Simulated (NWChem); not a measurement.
```
                    SMILES  formula  geometry optimised at
-  -----------------------  -------  ---------------------
A               [AlH2][OH]    AlH3O          PBE0/def2-SVP
B        [F][Ga]([SH])[SH]  GaH2S2F          PBE0/def2-SVP
C  [Al]([NH2])([NH2])[NH2]   AlN3H6          PBE0/def2-SVP
D         [Br][Al]([F])[F]   AlBrF2          PBE0/def2-SVP
```

Task: Rank by vertical ionisation energy (ΔSCF), lowest first, as NWChem gives it at B3LYP/def2-SVP. Flexible species stand in one conformer each, which need not be the lowest.

Result: C (8.44 eV), B (9.81 eV), A (10.74 eV), D (11.85 eV)
